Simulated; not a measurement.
Reactions of `[CH3][Sn][SH]`.

Computed with an electronic-structure code on PBE0-D4/def2-TZVP structures; ΔE is electronic, products minus reactants. CCSD(T)/CBS is the MP2 limit (def2-TZVPP, def2-QZVPP) plus CCSD(T) − MP2 in def2-TZVPP, frozen cores. This one scheme is used for every species, atoms too. Functionals use def2-TZVPP. No spin–orbit coupling; open shells (•) take unrestricted orbitals. Spin–orbit coupling would lower the free atoms: a little for C, S; strongly for Sn. Elements past krypton have def2 core potentials. For Sn outer-core shells are correlated without core-valence functions, so the limit isn't a true one: a few kJ/mol of doubt a bond, and 10 to 20 or more in all where bonds break to atoms. Each species was taken in one conformer, which may not be the lowest.

```csv
reaction,CCSD(T)/CBS(def2) (kcal/mol)
`[CH3][Sn][SH]` + H₂O → `[OH][Sn][SH]` + CH₄,-21.8
`[CH3][Sn][SH]` + H₂O → `[CH3][Sn][OH]` + H₂S,10.4
`[CH3][Sn][SH]` + H–F → `[CH3][Sn][F]` + H₂S,?
`[CH3][Sn][SH]` → `[CH2]1[S][SnH2]1`,39.6
`[CH3][Sn][SH]` + H–F → `[F][Sn][SH]` + CH₄,?
`[CH3][Sn][SH]` → C• + 4 H• + S• + Sn•,532.6
`[CH3][Sn][SH]` + NH₃ → `[CH3][Sn][NH2]` + H₂S,14.8
`[CH3][Sn][SH]` + H₂S → `[SH][Sn][SH]` + CH₄,-31.9
`[CH3][Sn][SH]` + CH₃SH → `C[S][Sn][SH]` + CH₄,-32.5
`[CH3][Sn][SH]` + CH₃OH → `C[O][Sn][CH3]` + H₂S,?
```

(1) Fill in the missing values. (Estimate.)

Largest T1 diagnostic: 0.017, for `C[O][Sn][CH3]`.

## Answers

(1) The calculation gave: `[CH3][Sn][SH]` + H–F → `[CH3][Sn][F]` + H₂S: +1.6 kcal/mol; `[CH3][Sn][SH]` + H–F → `[F][Sn][SH]` + CH₄: -31.4 kcal/mol; `[CH3][Sn][SH]` + CH₃OH → `C[O][Sn][CH3]` + H₂S: +9.7 kcal/mol.

Wall times of runs on species here (2 to 10 atoms): PBE0-D4/def2-TZVPP single point (17 runs), 0.15 to 5.5 s each on 2 to 4 threads; PBE0-D4/def2-TZVP vibrational analysis (15 runs), 0.8 s to 2.8 min each on 2 to 4 threads, plus one NVIDIA H100 GPU for one of the runs. They ran on various AMD EPYC, Arm Neoverse and Intel Xeon processors (where recorded). Some hosts and some GPUs were shared, so the times are rough. The program was a development build.
